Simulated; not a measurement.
Isolated molecules relaxed with PBE0-D4/def2-TZVP; ΔE leaves out vibrations. CCSD(T)/CBS is the MP2 limit (def2-TZVPP, def2-QZVPP) plus CCSD(T) − MP2 in def2-TZVPP, frozen cores. This one scheme is used for every species. DFT in def2-TZVPP. B3LYP here is the variant with VWN-RPA as its local correlation; programs differ in this. HSE06 is defined as in plane-wave codes. For Ga, Ge outer-core shells are correlated without core-valence functions, which leaves a few kJ/mol of doubt a bond. Scalar relativity is left out up to krypton. One conformer a species, not always the lowest. Close contacts that the SMILES don't draw, and that count in the energies: O···Ga 2.40 Å in `C[CH]([GaH2])O[SiH2][GeH3]`.

`C[CH](C)[GaH2]` + `O[SiH2][GeH3]` → `C[CH]([GaH2])O[SiH2][GeH3]` + CH₄  (substitution at a C–C bond)

| level | ΔE (kJ/mol) | difference from CCSD(T)/CBS |
| --- | --- | --- |
| BLYP-D4 | 14.3 | -17.6 |
| B97M-V | 24.6 | -7.3 |
| B3LYP-D4 | 20.0 | -11.9 |
| HSE06-D4 | 30.5 | -1.4 |
| BHLYP-D4 | 23.4 | -8.5 |
| CAM-B3LYP-D4 | 22.6 | -9.3 |
| ωB97X-V | 27.4 | -4.5 |
| B2PLYP | 30.5 | -1.4 |
| r2SCANh | 29.1 | -2.8 |
| r2SCAN0 | 32.7 | 0.8 |
| HSE06 | 37.5 | 5.6 |
| BHLYP | 34.4 | 2.5 |
| CCSD(T)/def2-SVP | 15.2 | -16.7 |
| HF/def2-TZVPP | 37.3 | 5.4 |
| SCS-MP2/def2-TZVPP | 31.9 | 0.0 |
| MP2/def2-QZVPP | 35.3 | 3.4 |
| CCSD(T)/CBS | 31.9 | 0 |

Largest T1 diagnostic among the species: 0.013.

From BLYP to BHLYP (50 % exact exchange), in def2-TZVPP and without D4, ΔE moves by +6.6 kJ/mol. Leaving LDA and LC-ωPBE aside and taking each functional with its dispersion term where it has one, the values, not all of them listed here, spread over 22.5 kJ/mol, from BLYP-D4 to PBE-QIDH. LDA lies −6.0 kJ/mol from PBE without D4.

CCSD(T)/CBS has its own doubt, a few kJ/mol and more with outer-core shells, so smaller differences from it don't rank the levels.

Wall-clock times of runs on species here (5 to 17 atoms): BLYP-D4/def2-TZVPP single point (4 runs), 0.25 to 13 s each on 2 to 4 threads, plus one NVIDIA H100 GPU for one of the runs; PBE0-D4/def2-TZVP vibrational analysis (3 runs), 1.7 s to 3.3 min each on 2 to 4 threads. They ran on AMD EPYC 7R13 or Arm Neoverse V2 (where recorded). Some hosts and some GPUs were shared with other jobs. The program was a development build.
